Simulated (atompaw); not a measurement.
**LDA (PW92) PAW (atompaw) dataset for Pr, scalar-relativistic all-electron reference.**

Input for atompaw 4.2.0.5:

```
Pr 59
LDA-PW scalarrelativistic loggrid 2001 logderivrange -5 5 251
6 6 5 4 0 0
6 1 0
5 2 0
4 3 3
0 0 0
c
c
c
c
v
v
c
c
c
v
v
c
c
v
v
3
3.00 2.25 2.25 1.70
n
n
y
0.15
n
y
0.75
n
custom polynom2 7 10 vanderbiltortho sinc
bessel
2.80
3.00
2.40
2.75
3.00
3.00
1.65
1.65
PWSCFOUT
UPFDX 0.0125d0 UPFXMIN -7.d0 UPFZMESH 59.d0
END
```

Command:

```bash
atompaw < Pr.input > Pr.log
```

Output (summary file):

```
Completed calculations for Pr (AE)

 Exchange-correlation type: LDA, Perdew-Wang correlation

 Radial integration grid is logarithmic
 r0 =   1.1407368E-04 h =   6.7303470E-03   n =      2001 rmax =   8.0000000E+01

 Scalar relativistic calculation

 AEatom converged in  68 iterations
   nz     =  59.00
   delta  =       1.123561556772E-14

 All Electron Orbital energies:
  n  l      occupancy      energy
  1  0      2.0000000E+00 -3.0704205E+03
  2  0      2.0000000E+00 -4.9403075E+02
  3  0      2.0000000E+00 -1.0654391E+02
  4  0      2.0000000E+00 -2.1144892E+01
  5  0      2.0000000E+00 -2.8764721E+00
  6  0      2.0000000E+00 -2.6393173E-01
  2  1      6.0000000E+00 -4.4225622E+02
  3  1      6.0000000E+00 -9.0144714E+01
  4  1      6.0000000E+00 -1.5783076E+01
  5  1      6.0000000E+00 -1.5831240E+00
  6  1      0.0000000E+00 -9.4756241E-02
  3  2      1.0000000E+01 -6.7064475E+01
  4  2      1.0000000E+01 -8.1143265E+00
  5  2      0.0000000E+00 -1.5834958E-01
  4  3      3.0000000E+00 -1.0539757E-01

 Total energy
   Total                    :   -18461.20984458149542

 ---
 Completed calculations for Pr (SC)

 Exchange-correlation type: LDA, Perdew-Wang correlation

 Radial integration grid is logarithmic
 r0 =   1.1407368E-04 h =   6.7303470E-03   n =      2001 rmax =   8.0000000E+01

 Scalar relativistic calculation

 SCatom converged in   4 iterations
   nz     =  59.00
   delta  =       5.271109515795E-15

 Valence Electron Orbital energies:
  n  l      occupancy      energy
   5  0      2.0000000E+00 -2.8764721E+00
   6  0      2.0000000E+00 -2.6393173E-01
   5  1      6.0000000E+00 -1.5831240E+00
   6  1      0.0000000E+00 -9.4756241E-02
   5  2      0.0000000E+00 -1.5834958E-01
   4  3      3.0000000E+00 -1.0539757E-01

 Total energy
   Total                    :   -18461.20984459180909
   Valence                  :     -494.37845343147188

 PAW parameters:
       lmax =            3
         rc =    3.0171456802732606
        irc =         1514
   rc_shape =    2.2589353834508716
    rc_vloc =    2.2589353834508716
    rc_core =    1.7026784341275232
   Vloc: truncated form - Vps(r)=A.sin(qr)/r for r<rc
   Projector type: improved polynomial pseudization + Vanderbilt ortho.
   Sinc^2 compensation charge shape zeroed at   2.2589E+00

 Number of basis functions     8
 No.   n  nodes  l      Energy         Cp coeff         Occ
  1    5    4    0   -0.2876472E+01  0.1115049E+02  0.2000000E+01
  2    6    5    0   -0.2639317E+00 -0.1524402E+02  0.2000000E+01
  3    5    3    1   -0.1583124E+01 -0.2063911E+01  0.6000000E+01
  4    6    4    1   -0.9475624E-01  0.8383773E+02  0.0000000E+00
  5    5    2    2   -0.1583496E+00 -0.2424814E+03  0.0000000E+00
  6  999    3    2    0.1500000E+00 -0.2688125E+02  0.0000000E+00
  7    4    0    3   -0.1053976E+00 -0.1155539E+02  0.3000000E+01
  8  999    1    3    0.7500000E+00 -0.7268881E+02  0.0000000E+00

 Eigenvalues of overlap operator (in the basis of projectors):
    1        5.29265419E-01
    2        8.86452658E-01
    3        1.84966808E+00
    4        4.70718294E+00
    5        4.07020101E+03
    6        9.60315001E+03
    7        1.37798216E+04
    8        2.72101202E+04

 Orbital leakage outside PAW augmentation regions
   orb  is_core?  %out_of_sphere
   1 0    T           0.00
   2 0    T          -0.00
   3 0    T          -0.00
   4 0    T           0.00
   5 0    F           0.90
   6 0    F          83.93
   2 1    T           0.00
   3 1    T          -0.00
   4 1    T           0.00
   5 1    F           4.17
   6 1    F          95.38
   3 2    T           0.00
   4 2    T           0.00
   5 2    F          48.56
   4 3    F           3.75

 Summary of PAW energies
   Total valence energy     :   -494.37833854011865
   Smooth energy            :     25.23350901218112
   One center               :   -519.61184755229976
   Smooth kinetic           :     14.30527408919319
   Vloc energy              :      4.30311316933282
   Smooth exch-corr         :     -6.40394293387665
   One-center xc            :   -411.59387925088964
```

The run took about 32 s on one core of a shared server CPU.
